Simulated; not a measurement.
Isolated molecules relaxed with PBE0-D4/def2-TZVP; ΔE leaves out vibrations. CCSD(T)/CBS adds triple-zeta CCSD(T) − MP2 to the extrapolated MP2 energy (def2 sets, frozen cores). This one scheme is used for every species. DFT in def2-TZVPP. B3LYP here is the variant with VWN-RPA as its local correlation; programs differ in this. For Ge outer-core shells are correlated without core-valence functions, which leaves a few kJ/mol of doubt a bond. Scalar relativity is left out up to krypton. One conformer a species, not always the lowest. Close contacts that the SMILES don't draw, and that count in the energies: H···Al 2.01 Å in `[AlH2][S][AlH][SiH3]`.

Consider the cleavage of the Al–Ge bond: `[SiH3][AlH][GeH3]` + `[AlH2][SH]` → `[AlH2][S][AlH][SiH3]` + GeH₄.

`[SiH3][AlH][GeH3]`:

```xyz
10

Si   -0.850   -1.724   -0.948
Al   -0.873    0.266    0.495
Ge    1.213    1.590    0.723
H    -0.451   -1.349   -2.336
H    -2.159   -2.430   -1.027
H     0.164   -2.702   -0.455
H    -2.188    0.708    1.272
H     1.696    2.102   -0.650
H     2.360    0.721    1.281
H     1.089    2.818    1.645
```

`[AlH2][SH]`:

```xyz
5

Al    0.265    0.556   -0.213
S    -1.349   -0.835    0.255
H    -0.158    1.949   -0.822
H     1.757    0.117    0.072
H    -0.515   -1.787    0.708
```

`[AlH2][S][AlH][SiH3]`:

Z-matrix (Å, degrees):
```
Al
Al 1 3.091
Si 1 2.969 2 47.9
S 1 2.237 2 44.1 3 156.6
H 1 1.589 2 90.5 3 -76.2
H 1 1.581 2 143.4 3 82.3
H 2 1.578 1 165.9 3 139.8
H 3 1.490 1 131.6 2 104.8
H 3 1.485 1 106.9 2 -118.5
H 3 1.536 1 38.4 2 149.3
```

GeH₄:

```xyz
5

Ge    0.000    0.000    0.000
H     0.484   -1.265    0.721
H     0.755    0.153   -1.327
H     0.266    1.225    0.884
H    -1.505   -0.113   -0.278
```

CCSD(T)/CBS gives -103.5 kJ/mol.

Problem. Another level gave -90.6 kJ/mol. Which?
A. BHLYP/def2-TZVPP
B. CAM-B3LYP-D4/def2-TZVPP
C. LC-ωPBE/def2-TZVPP
D. B3LYP/def2-TZVPP

Solution. A. BHLYP -90.6, CAM-B3LYP-D4 -96.9, B3LYP -84.9, LC-ωPBE -104.1 kJ/mol.

Largest T1 diagnostic among the species: 0.013.

At CCSD(T), def2-SVP lies +4.5 kJ/mol from the extrapolated value and def2-TZVPP +2.5 kJ/mol. In def2-TZVPP, CCSD(T) changes the Hartree–Fock value by −16.9 kJ/mol (the triples alone add −5.2 kJ/mol) and MP2 changes it by −26.8 kJ/mol. From PBE to PBE0 (25 % exact exchange), in def2-TZVPP and without D4, ΔE moves by −4.2 kJ/mol.

CCSD(T)/CBS has its own doubt, a few kJ/mol and more with outer-core shells, so smaller differences from it don't rank the levels.

Wall-clock times of runs on species here (5 to 10 atoms): CCSD(T)/def2-SVP single point (4 runs), 0.5 to 16 s each; PBE0-D4/def2-TZVPP single point (4 runs), 0.7 to 13 s each; B3LYP-D4/def2-TZVPP single point (4 runs), 0.95 to 19 s each; LC-wPBE/def2-TZVPP single point (2 runs), 6 to 12 s each; CCSD(T)/def2-TZVPP single point (4 runs), 2.8 s to 10 min each; PBE0-D4/def2-TZVP vibrational analysis (4 runs), 17 s to 7.1 min each. They ran on 2 threads of Arm Neoverse V1 or Intel Xeon at 2.5 GHz (where recorded). Some hosts were shared with other jobs. The program was a development build.
